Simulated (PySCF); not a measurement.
## Bh⁹⁴⁺: ionisation energy

Bh⁹⁴⁺ [Ne] 3s2 3p1 (2P) → Bh⁹⁵⁺ [Ne] 3s2 (1S), as a difference of total energies. All numbers are calculated (PySCF 2.14, the spin-free X2C one-electron Hamiltonian (Gaussian nucleus), in an even-tempered Gaussian basis (16 s from 39 bohr⁻², ratio 2.5; 13 p from 51 bohr⁻², ratio 2.5; 4 d from 190 bohr⁻², ratio 2.7; 4 f from 280 bohr⁻², ratio 2.7)). Correlated levels: outer shells: 1s2 frozen; virtual orbitals above 40 to 60 times the deepest correlated orbital energy dropped. The calculations carry no spin-orbit coupling.

| method | ionisation energy (eV) |
| --- | --- |
| UHF | 15563.5 |
| LDA | 15563.4 |
| PBE | 15567.4 |
| PBE0 | 15566.7 |
| r2SCAN | 15567.1 |
| r2SCANh | 15566.8 |
| M06 | 15564.1 |
| MP2 (outer shells) | 15564.4 |
| SCS-MP2 (outer shells) | 15564.3 |

A first-order spin-orbit estimate (lowest level to lowest level, LS coupling) adds 1296.9 eV.

Breit and QED terms and the two-electron picture change are absent.

First order in ζ underestimates the shift of j = l − 1/2 levels at high Z.

For comparison: 17300 ± 400 eV (theoretical estimate listed by NIST; NIST Atomic Spectra Database, ionization energies).
